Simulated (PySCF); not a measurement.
Ionisation energy of At by level of theory

At [Xe] 4f14 5d10 6s2 6p5 (2P) → At⁺ [Xe] 4f14 5d10 6s2 6p4 (3P), as a difference of total energies. Computed with PySCF 2.14 in aug-cc-pVTZ-PP with ECP60MDF (6s5p4d2f, 55 functions), with scalar relativity through the core potential. Correlated levels: valence: 5s2 5p6 5d10 frozen. The calculations carry no spin-orbit coupling.

| method | ionisation energy (eV) |
| --- | --- |
| UHF | 8.984 |
| LDA | 10.259 |
| PBE | 9.953 |
| PBE0 | 9.966 |
| r2SCAN | 9.930 |
| B3LYP | 10.084 |
| BP86 | 10.115 |
| wB97X | 10.086 |
| LC-wPBE | 9.965 |
| MP2 (valence) | 9.695 |
| SCS-MP2 (valence) | 9.699 |

**Question.** How much does correlation contribute at MP2 (valence)?

**Answer.** 9.695 − (8.984) = 0.711 eV, measured against UHF.

Spin-orbit coupling is strong in these open shells (close to jj coupling). The scalar numbers leave it out and a first-order estimate fails, so it can dominate the gap to the real levels.

Errors of the correlated levels include the incompleteness of this basis and the frozen core.

For comparison: 9.318 eV (measured; NIST Atomic Spectra Database, ionization energies).
